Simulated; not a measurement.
The numbers below are computed, except where a source is named.
The selenium ion Se3+, 31 electrons, occupied as [Ar] 3d10 4p1 4f2 (not the ground configuration).

Level of theory: Dirac Kohn-Sham, SOGGA, spin-unpolarised, spherical densities, finite nucleus; open shells fill j = l - 1/2 first; Fermi nuclear charge, rms radius 4.14 fm (a radial shooting solver on a logarithmic mesh with Libxc functionals).

Energy parts (hartree):
total: -2422.75010
kinetic: 2480.83531
electron-nucleus: -5794.23421
Hartree: 975.02838
exchange-correlation: -84.37959

Orbitals (lengths in bohr, moments of r in powers of bohr; <r^-3> diverges for s and p1/2):
orbital  occ.  eigenvalue (hartree)   <1/r>   <r^-3>     <r^2>  small-component weight
1s1/2       2             -461.0723   34.54        -  0.002619                1.52e-02
2s1/2       2             -60.97553   7.681        -   0.04526                2.98e-03
2p1/2       2             -54.92580   7.649        -   0.03488                2.97e-03
2p3/2       4             -53.39205   7.413     1177   0.03633                2.90e-03
3s1/2       2              -9.78768   2.502        -    0.3782                7.07e-04
3p1/2       2              -7.71491   2.384        -    0.3952                6.58e-04
3p3/2       4              -7.49795   2.328    168.0    0.4092                6.40e-04
3d3/2       4              -3.91303   2.063    20.80    0.4699                5.23e-04
3d5/2       6              -3.87945   2.048    20.16    0.4758                5.18e-04
4p1/2       1              -1.69713  0.7605        -     3.453                1.12e-04
4p3/2       0              -1.67037  0.7486    20.88     3.547                1.10e-04
4f5/2       2              -0.49446  0.3181  0.05682     14.89                2.17e-05
4f7/2       0              -0.49442  0.3180  0.05677     14.89                2.17e-05

The highest occupied level is 4f5/2 at -13.455 eV. The configuration is held as typed, so some empty levels lie below it. The electron density at the nucleus is 3.963e+04 e/bohr^3.

The calculation behind this needed 0.14 s of wall time on one thread (processor not recorded).
